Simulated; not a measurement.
`CC(C)(C)[O][Ge][O]C(C)(C)C` and `CC(C)(C)[O][Ge][Cl]` differ in one atom or group.

PBE0-D4/def2-TZVP geometries, multiplicity 1. Each molecule was computed in one conformer, which needn't be the lowest.

Scalar relativity is left out up to krypton.

```tsv
property	`CC(C)(C)[O][Ge][O]C(C)(C)C`
size of the dipole moment (PBE/def2-TZVPP) / D	1.12
LUMO energy (B3LYP/def2-TZVPP) / eV	-1.52
HOMO energy (PBE/def2-TZVPP) / eV	-5.48
size of the dipole moment (B3LYP/def2-TZVPP) / D	1.39
HOMO energy (PBE0/def2-TZVPP) / eV	-6.70
LUMO energy (PBE0/def2-TZVPP) / eV	-1.31
```

(1) Give the same properties after the change, and the shifts. (Estimate.)

Answers

(1) Computed: 
```json
{"property": "size of the dipole moment (PBE/def2-TZVPP) / D", "`CC(C)(C)[O][Ge][Cl]`": "1.69", "shift": "0.57"}
{"property": "LUMO energy (B3LYP/def2-TZVPP) / eV", "`CC(C)(C)[O][Ge][Cl]`": "-2.35", "shift": "-0.83"}
{"property": "HOMO energy (PBE/def2-TZVPP) / eV", "`CC(C)(C)[O][Ge][Cl]`": "-6.58", "shift": "-1.10"}
{"property": "size of the dipole moment (B3LYP/def2-TZVPP) / D", "`CC(C)(C)[O][Ge][Cl]`": "1.66", "shift": "0.27"}
{"property": "HOMO energy (PBE0/def2-TZVPP) / eV", "`CC(C)(C)[O][Ge][Cl]`": "-7.74", "shift": "-1.04"}
{"property": "LUMO energy (PBE0/def2-TZVPP) / eV", "`CC(C)(C)[O][Ge][Cl]`": "-2.14", "shift": "-0.83"}
```

With PBE0 the HOMO falls by 1.04 eV and the LUMO falls by 0.83 eV, so the gap widens by about 0.21 eV. PBE moves the HOMO by -1.10 eV and ωB97M-V by -0.94 eV. Dipoles are sizes alone; their direction can turn.

B3LYP here is the variant with VWN-RPA as its local correlation; programs differ in this.

Positive LUMOs are unbound, so they and the gaps depend on the basis.

Wall times of runs on species here (16 to 29 atoms): PBE0-D4/def2-TZVPP single point (2 runs), 2.6 to 6.5 s each on one NVIDIA H100 GPU, with 4 to 11 threads; B97M-V/def2-TZVPP single point (2 runs), 3.5 to 9 s each on one NVIDIA H100 GPU, with 4 to 11 threads; PBE0-D4/def2-TZVP relaxation (2 runs), 13 to 22 s each on one NVIDIA H100 GPU, with 4 to 11 threads; PBE0-D4/def2-TZVP vibrational analysis, 2.3 min on one NVIDIA H100 GPU, with 4 threads. The processor was AMD EPYC 7R13. The hosts and some GPUs were shared with other jobs. The program was a development build.
